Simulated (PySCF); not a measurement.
Ranking problems on computed properties.

Each SMILES stands for a single optimised conformer of the isolated species, non-relativistic unless stated. Electronic properties by PySCF.

Dipoles, sizes and rotational constants follow the conformer. The torsions of the flexible species, by atom-mapped SMILES:
- `[CH2:1]=[CH:2][CH2:3][c:4]1[cH:5][o:6][c:7]([F:8])[c:9]1[OH:10]`: C1–C2–C3–C4 -119°, C2–C3–C4–C5 80°, H–O10–C9–C7 1°
- `[CH2:1]=[CH:2][n:3]1[n:4][n:5][c:6]([O:7][CH3:8])[c:9]1[CH3:10]`: C1–C2–N3–N4 0°, N5–C6–O7–C8 0°
- `[CH3:1][CH2:2][P:3]([CH2:4][CH3:5])[CH:6]1[CH2:7][CH2:8]1`: C1–C2–P3–C4 176°, C2–P3–C4–C5 -176°, C2–P3–C6–C7 -165°
- `[CH3:1][Si@H:2]([CH2:3][F:4])[c:5]1[cH:6][cH:7][cH:8][s:9]1`: C1–Si2–C3–F4 -60°, C1–Si2–C5–C6 109°
- `[CH3:1]/[CH:2]=[CH:3]/[P@H+:4]([CH3:5])[C:6]([CH3:7])([CH3:8])[CH3:9]`: C2–C3–P4–C5 -131°, C3–P4–C6–C7 60°
- `[CH3:1][CH:2]([CH3:3])[n:4]1[n:5][n:6][cH:7][c:8]1[CH:9]=[O:10]`: C1–C2–N4–N5 35°, C7–C8–C9–O10 177°
- `[CH3:1][CH2:2][C@@H:3]([CH3:4])[P@H+:5]1[CH2:6][C@H:7]([CH3:8])[CH2:9]1`: C1–C2–C3–C4 -172°, C2–C3–P5–C6 85°
- `[CH2:1]=[CH:2][P@H+:3]([CH3:4])[CH2:5][CH2:6][C:7]#[N:8]`: C1–C2–P3–C4 -128°, C2–P3–C5–C6 -50°, P3–C5–C6–C7 -41°
- `[CH3:1][CH2:2][Si@@H:3]([OH:4])[N:5][CH3:6]`: C1–C2–Si3–O4 -56°, C2–Si3–N5–C6 76°, H–O4–Si3–C2 93°

The conformers of `COCP1CCOCC1`, `CC[C@H]1CC[P@H+](C)CC1` and `CC[C@@H]1[C@@H](C)CC[P@H+]1C` aren't listed.

(1) Rank by dipole moment, highest first (PBE0/pcSseg-1 at GFN2-xTB geometries).
A. `C=CCc1coc(F)c1O`
B. `CCP(CC)C1CC1`
C. `C=CN1N=NC(OC)=C1C`
D. `C[Si@H](CF)C1=CC=CS1`

(2) Rank by HOMO energy, highest first (PBE0/pcSseg-1 at GFN2-xTB geometries).
A. `CC[C@@H](C)[P@H+]1C[C@H](C)C1`
B. `C=CCc1coc(F)c1O`
C. `CC(C)n1nncc1C=O`
D. `COCP1CCOCC1`
E. `ClC(Cl)C#CC1=C[SiH2][C@@H]1C`
F. `C/C=C/[P@H+](C)C(C)(C)C`

(3) Give the two extremes of that set in hartree.

(4) Rank by HOMO–LUMO gap, lowest first (PBE0/pcSseg-1 at GFN2-xTB geometries).
A. `COCP1CCOCC1`
B. `O=Cc1cnnn1C(C)C`
C. `C[P@H+]1CC[C@@H](CC1)CC`
D. `CC[C@@H]1[C@@H](C)CC[P@H+]1C`
E. `c1(c(C)n(C=C)nn1)OC`
F. `C[Si@H](CF)c1cccs1`
G. `[C@H]1(C)C[P@H+]([C@@H](CC)C)C1`

(5) Give the two extremes of that set in kcal/mol.

(6) Rank by smallest rotational constant, lowest first (GFN2-xTB).
A. `C=C[P@H+](C)CCC#N`
B. `C[Si@H](CF)c1cccs1`
C. `CC[C@@H](C)[P@H+]1C[C@H](C)C1`
D. `CC(C)n1nncc1C=O`
E. `CC[Si@@H](O)[N]C` [radical]

(7) By how much do the two ends of that ranking differ?

## Answers

(1) C (2.98 D), B (1.24 D), D (0.84 D), A (0.68 D).

(2) B (-6.25 eV), D (-6.56 eV), E (-7.37 eV), C (-8.01 eV), F (-12.07 eV), A (-13.06 eV).

(3) `CC[C@@H](C)[P@H+]1C[C@H](C)C1`: -0.480 Eh; `C=CCc1coc(F)c1O`: -0.230 Eh.

(4) E (5.22 eV), B (5.85 eV), F (6.23 eV), A (7.34 eV), G (8.61 eV), C (8.85 eV), D (9.18 eV).

(5) `C=Cn1nnc(OC)c1C`: 120 kcal/mol; `CC[C@@H]1[C@@H](C)CC[P@H+]1C`: 212 kcal/mol.

(6) B (0.616 GHz), C (0.685 GHz), D (0.900 GHz), A (1.053 GHz), E (1.606 GHz).

(7) By 0.990 GHz, between `CC[Si@@H](O)[N]C` [doublet state] and `C[Si@H](CF)c1cccs1`.

Timing: 13 timed runs behind this (inputs of 16 to 27 atoms) took 35 s to 3.4 min of wall time each (median 84 s), on one thread of various AMD EPYC and Arm Neoverse processors (where recorded). Some hosts were shared with other jobs, which can slow a run.
